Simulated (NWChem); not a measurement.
|  | SMILES | formula | geometry optimised at |
|---|---|---|---|
| A | O=C=NB(F)F | CBF2NO | PBE0/def2-SVP |
| B | [SiH3]N[SiH3] | Si2NH7 | PBE0/def2-SVP |
| C | [SiH3]B[SiH3] | BSi2H7 | PBE0/def2-SVP |
| D | [SiH3][Pb][SiH3] | PbSi2H6, singlet | PBE0/def2-SVP |

Task: Rank by lowest singlet excitation energy, lowest first, as NWChem gives it at PBE/def2-SVPD, TDA; def2 core potentials past Kr. Flexible species stand in one conformer each, which need not be the lowest.

Result: D (1.95 eV), C (3.38 eV), B (5.33 eV), A (6.09 eV)
